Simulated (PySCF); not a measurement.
²⁹Si chemical shifts

[PySCF: structure optimised with GFN2-xTB; NMR shieldings at PBE0/pcSseg-1/GIAO; one conformer; fast rotation and ring inversion assumed for equivalent nuclei; gas phase; non-relativistic]

Shieldings were converted by a linear fit to measured shifts: ²⁹Si (scatter 8.9 ppm rms, 25.8 ppm with the 6 outliers that the fit left out vs TMS, solution or neat liquid). Occasional misses reach two or three times the rms, and more in compound classes unlike the fitted ones.

(1) Give the ²⁹Si shifts of `NC(=O)[Si@@H]1C[C@H](C[SiH3])[SiH2]1`, `NCC[Si]([SiH3])([SiH3])CF`, `N#C[C@@H]1C[C@H](O[SiH3])[SiH2][SiH2]1`, `CC(C)[SiH2]SC[SiH2]Cl`, `CCC[Si@H](Cl)S[SiH2]C`, `C=C1C=CO[Si@@H]1N([SiH3])[SiH3]`.

(2) Match the shifts 4.3, -45.2, -64.2 ppm to `C[Si](C)(C)O`, `C/C(=N/[SiH3])[C@@H](C)OC=O`, `C[C@@H]1CN[SiH2][C@H]1OC=O`.

## Answers

(1) 
| compound | environment | δ (ppm) |
| --- | --- | --- |
| [NH2:1][C:2](=[O:3])[Si@@H:4]1[CH2:5][C@H:6]([CH2:7][SiH3:8])[SiH2:9]1 | Si9: silicon bonded to C, Si, 2 H, in a 4-membered ring | -38.8 |
| [NH2:1][C:2](=[O:3])[Si@@H:4]1[CH2:5][C@H:6]([CH2:7][SiH3:8])[SiH2:9]1 | Si4: silicon bonded to 2 C, Si, H, in a 4-membered ring | -51.4 |
| [NH2:1][C:2](=[O:3])[Si@@H:4]1[CH2:5][C@H:6]([CH2:7][SiH3:8])[SiH2:9]1 | Si8: silicon bonded to C, 3 H | -69.0 |
| [NH2:1][CH2:2][CH2:3][Si:4]([SiH3:5])([SiH3:6])[CH2:7][F:8] | Si4: silicon bonded to 2 C, 2 Si | -47.9 |
| [NH2:1][CH2:2][CH2:3][Si:4]([SiH3:5])([SiH3:6])[CH2:7][F:8] | Si5/6: silicon bonded to Si, 3 H (×2) | -104.1 |
| [N:1]#[C:2][C@@H:3]1[CH2:4][C@H:5]([O:6][SiH3:7])[SiH2:8][SiH2:9]1 | Si7: silicon bonded to O, 3 H | -38.4 |
| [N:1]#[C:2][C@@H:3]1[CH2:4][C@H:5]([O:6][SiH3:7])[SiH2:8][SiH2:9]1 | Si9: silicon bonded to C, Si, 2 H, in a 5-membered ring | -53.7 |
| [N:1]#[C:2][C@@H:3]1[CH2:4][C@H:5]([O:6][SiH3:7])[SiH2:8][SiH2:9]1 | Si8: silicon bonded to C, Si, 2 H, in a 5-membered ring | -59.0 |
| [CH3:1][CH:2]([CH3:3])[SiH2:4][S:5][CH2:6][SiH2:7][Cl:8] | Si4: silicon bonded to C, S, 2 H | -10.0 |
| [CH3:1][CH:2]([CH3:3])[SiH2:4][S:5][CH2:6][SiH2:7][Cl:8] | Si7: silicon bonded to C, Cl, 2 H | -22.0 |
| [CH3:1][CH2:2][CH2:3][Si@H:4]([Cl:5])[S:6][SiH2:7][CH3:8] | Si4: silicon bonded to C, Cl, S, H | 5.0 |
| [CH3:1][CH2:2][CH2:3][Si@H:4]([Cl:5])[S:6][SiH2:7][CH3:8] | Si7: silicon bonded to C, S, 2 H | -30.3 |
| [CH2:1]=[C:2]1[CH:3]=[CH:4][O:5][Si@@H:6]1[N:7]([SiH3:8])[SiH3:9] | Si6: silicon bonded to C, N, O, H, in a 5-membered ring | -16.7 |
| [CH2:1]=[C:2]1[CH:3]=[CH:4][O:5][Si@@H:6]1[N:7]([SiH3:8])[SiH3:9] | Si8/9: silicon bonded to N, 3 H (×2) | -50.1 |

(2) 4.3: C[Si](C)(C)O (silicon bonded to 3 C, O); -45.2: C[C@@H]1CN[SiH2][C@H]1OC=O (silicon bonded to C, N, 2 H, in a 5-membered ring); -64.2: C/C(=N/[SiH3])[C@@H](C)OC=O (silicon bonded to N, 3 H).

Cost: 9 timed runs behind this (PBE0/pcSseg-1 NMR shielding; inputs of 15 to 22 atoms) needed 15 s to 3 min of wall time each (median 51 s), on one thread of various Arm Neoverse and Intel Xeon processors (where recorded). Some hosts were shared with other jobs.
